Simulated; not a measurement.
Computed with an electronic-structure code on PBE0-D4/def2-TZVP structures; ΔE is electronic, products minus reactants. CCSD(T)/CBS is the MP2 limit (def2-TZVPP, def2-QZVPP) plus CCSD(T) − MP2 in def2-TZVPP, frozen cores. This one scheme is used for every species. DFT in def2-TZVPP. For Ge outer-core shells are correlated without core-valence functions, which leaves a few kJ/mol of doubt a bond. Scalar relativity is left out up to krypton. One conformer a species, not always the lowest.

Reaction (ligand exchange at a Ge–C bond): `C=[CH][GeH]([OH])[SH]` + H–F → `[OH][GeH]([F])[SH]` + `C=C`

`C=[CH][GeH]([OH])[SH]`:

Z-matrix (Å, degrees):
```
Ge
C 1 1.925
S 1 2.225 2 112.4
O 1 1.780 2 104.0 3 119.1
H 1 1.539 2 115.4 3 -119.3
C 2 1.327 1 121.4 3 -115.0
H 2 1.087 1 118.3 3 64.2
H 3 1.344 1 93.6 2 46.0
H 4 0.960 1 111.9 2 -160.2
H 6 1.086 2 121.6 1 179.4
H 6 1.085 2 121.5 1 -0.8
```

H–F:

Z-matrix (Å, degrees):
```
F
H 1 0.920
```

`[OH][GeH]([F])[SH]`:

```xyz
7

O    -0.770    0.988    0.957
Ge   -0.312   -0.456    0.067
F    -1.569   -0.838   -1.061
S     1.423   -0.116   -1.248
H    -0.776    1.777    0.409
H    -0.208   -1.584    1.090
H     2.211    0.228   -0.214
```

`C=C`:

Cartesian coordinates in Å:
```
C 0.442 -0.380 -0.313
C -0.442 0.380 0.313
H 0.407 -0.529 -1.387
H 1.237 -0.887 0.223
H -0.406 0.529 1.387
H -1.237 0.887 -0.223
```

(1) Is it downhill or uphill in electronic energy at CCSD(T)/CBS, and by how much? (Best estimate.)

(2) What do these levels give: LDA (SPW92), revPBE-D4, r2SCANh-D4, r2SCAN0-D4, ωB97X-V, ωB97M-V, PBE, BLYP, r2SCANh, MP2/def2-TZVPP, CCSD(T)/def2-TZVPP, HF/CBS(def2)? (Best estimate.)

Largest T1 diagnostic among the species: 0.012.

Answers

(1) The calculation gave: Downhill: ΔE = -16.0 kcal/mol.

(2) The program gave: LDA (SPW92) -15.9, revPBE-D4 -16.3, r2SCANh-D4 -18.9, r2SCAN0-D4 -18.3, ωB97X-V -19.3, ωB97M-V -18.6, PBE -18.6, BLYP -22.2, r2SCANh -19.4, MP2/def2-TZVPP -15.5, CCSD(T)/def2-TZVPP -16.7, HF/CBS(def2) -24.4 kcal/mol.

The D4 term adds +2.5 kcal/mol with B3LYP and +1.5 kcal/mol with PBE0; it sums over pairs of atoms, weighted by their polarisabilities, and B3LYP, whose exchange is more repulsive, gets the larger term. Leaving LDA and LC-ωPBE aside and taking each functional with its dispersion term where it has one, the values, not all of them listed here, spread over 4.8 kcal/mol, from B97M-V to revPBE-D4. LDA lies +2.7 kcal/mol from PBE without D4. At CCSD(T), def2-SVP lies −4.4 kcal/mol from the extrapolated value and def2-TZVPP −0.7 kcal/mol.

B3LYP here is the variant with VWN-RPA as its local correlation; programs differ in this.

Wall times of runs on species here (2 to 11 atoms): revPBE-D4/def2-TZVPP single point (4 runs), 0.15 to 2.6 s each; LC-wPBE/def2-TZVPP single point (3 runs), 0.65 to 4.4 s each; CCSD(T)/def2-SVP single point (4 runs), 0.15 to 8 s each; B97M-V/def2-TZVPP single point (4 runs), 0.45 to 13 s each; PBE0-D4/def2-TZVP relaxation (4 runs), 0.76 to 36 s each; PBE0-D4/def2-TZVP vibrational analysis (4 runs), 1.2 s to 2.4 min each. They ran on 2 to 4 threads of various AMD EPYC and Arm Neoverse processors (where recorded). Some hosts were shared with other jobs. The program was a development build.
